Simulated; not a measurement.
All-electron atom: Ra LXII in [Ar] 3d9.

All-electron calculation, non-relativistic Kohn-Sham, PBE, spin-polarised, spherical densities, point nucleus; open shells are filled with parallel spins first (spin-orbit coupling, left out, can overturn this in heavy ions); relativity is left out, which matters for an element this heavy. Program: a radial shooting solver on a logarithmic mesh with Libxc functionals.

Energy parts (hartree):
| part | energy |
|---|---|
| total | -19855.2470 |
| kinetic | 19853.7057 |
| electron-nucleus | -42466.6326 |
| Hartree | 3017.6415 |
| exchange-correlation | -259.9616 |

Orbitals (lengths in bohr, moments of r in powers of bohr; <r^-3> diverges for s and p1/2; r(max) is where P^2 peaks):
| orbital | occ. | eigenvalue (hartree) | <r> | <r^-3> | <r^4> | r(max) |
|---|---|---|---|---|---|---|
| 1s up | 1 | -3504.759 | 0.01719 | - | 3.920e-07 | 0.01141 |
| 1s down | 1 | -3504.756 | 0.01719 | - | 3.920e-07 | 0.01141 |
| 2s up | 1 | -714.0126 | 0.07183 | - | 0.00006082 | 0.06172 |
| 2s down | 1 | -713.7934 | 0.07182 | - | 0.00006079 | 0.06171 |
| 2p up | 3 | -695.0692 | 0.06059 | 24630 | 0.00003772 | 0.04779 |
| 2p down | 3 | -694.9101 | 0.06058 | 24640 | 0.00003770 | 0.04778 |
| 3s up | 1 | -269.4393 | 0.1746 | - | 0.001748 | 0.1648 |
| 3s down | 1 | -269.2588 | 0.1747 | - | 0.001750 | 0.1648 |
| 3p up | 3 | -260.8087 | 0.1653 | 5902 | 0.001499 | 0.1543 |
| 3p down | 3 | -260.6111 | 0.1653 | 5894 | 0.001502 | 0.1543 |
| 3d up | 5 | -245.3185 | 0.1429 | 1070 | 0.0009312 | 0.1199 |
| 3d down | 4 | -245.0567 | 0.1430 | 1069 | 0.0009334 | 0.1200 |

The highest occupied level is 3d down at -6668.3 eV. The density falls to 0.001 e/bohr^3 at r = 0.54 bohr. Summed over all electrons, <r^2> = 0.5102 bohr^2, which gives a Langevin (diamagnetic) susceptibility term of -0.404 x 10^-6 cm^3/mol. Virial ratio -V/T = 2.00008. Spin moment in Bohr magnetons: 1.

The run behind this took 0.1 s of wall time on one thread (processor not recorded).
